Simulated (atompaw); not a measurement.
# Reading a pseudo-wave (Am)

Columns: radius, all-electron u(r) and pseudo u(r) of the 6d shell (level -4.86 eV) of americium in the configuration [Xe] 4f14 5d10 5f6 6s2 6p6 6d1 7s1.5 7p0; PBE, scalar-relativistic, PAW (atompaw) scheme, atompaw 4.2.0.5.

```csv
r (bohr),all-electron,pseudo
0.115,-0.0856,0.0001
0.231,0.1654,0.0010
0.346,0.0850,0.0033
0.462,-0.1230,0.0078
0.577,-0.2518,0.0150
0.692,-0.2664,0.0257
0.808,-0.1967,0.0404
0.923,-0.0839,0.0595
1.038,0.0425,0.0833
1.154,0.1662,0.1123
1.269,0.2756,0.1461
1.385,0.3691,0.1850
1.500,0.4446,0.2279
1.615,0.5037,0.2743
1.731,0.5487,0.3237
1.846,0.5808,0.3737
1.962,0.6025,0.4234
2.077,0.6153,0.4697
2.192,0.6210,0.5110
2.308,0.6210,0.5452
2.423,0.6166,0.5699
2.538,0.6085,0.5841
2.654,0.5977,0.5878
2.769,0.5848,0.5823
2.885,0.5702,0.5700
3.000,0.5545,0.5545
```

Task: How many radial nodes do the two functions have?

Result: The all-electron 6d function has n − l − 1 = 3; the pseudo-wave has 0, since the states of the same l below it are removed with the core.

Task: Is the pseudo-wave norm-conserving?

Result: No, it belongs to a PAW set: the norm inside the radius is not constrained, and the difference is carried by the augmentation charge.

Timing: the atompaw run behind this took 12 s (wall time) on one thread (processor not recorded).
